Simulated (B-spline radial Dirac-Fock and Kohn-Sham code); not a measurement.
Form factor and incoherent scattering function of Fl

System: the free flerovium atom in the configuration [Rn] 5f14 6d10 7s1 7p3 (not the ground configuration).

Method: configuration-average Dirac-Fock orbitals. Computed with a B-spline atomic structure program. f₀ is the Fourier transform of the spherical electron density, S the Waller-Hartree incoherent function, and s = sin θ/λ.

```tsv
s (Å⁻¹)	f₀	S
0	114.000	0.000
0.05	112.280	2.062
0.1	108.128	5.871
0.15	103.022	9.639
0.2	97.673	13.173
0.25	92.373	16.416
0.3	87.288	19.465
0.35	82.519	22.400
0.4	78.107	25.219
0.45	74.055	27.899
0.5	70.339	30.439
0.6	63.790	35.146
0.7	58.214	39.393
0.8	53.422	43.216
0.9	49.283	46.699
1	45.703	49.919
1.1	42.601	52.918
1.2	39.902	55.715
1.4	35.430	60.812
1.6	31.782	65.358
1.8	28.618	69.330
2	25.773	72.682
2.5	19.928	78.994
3	16.054	83.893
3.5	13.759	88.153
4	12.267	91.797
5	9.859	97.145
6	7.768	100.652
```

f₀ starts at the number of electrons, 114, and has fallen to half at s ≈ 0.73 Å⁻¹. The sum of ⟨r²⟩ over the electrons is 99.76 bohr². It fixes the forward electron scattering factor, f_e(0) = (a₀/3)Σ⟨r²⟩ = 17.597 Å.
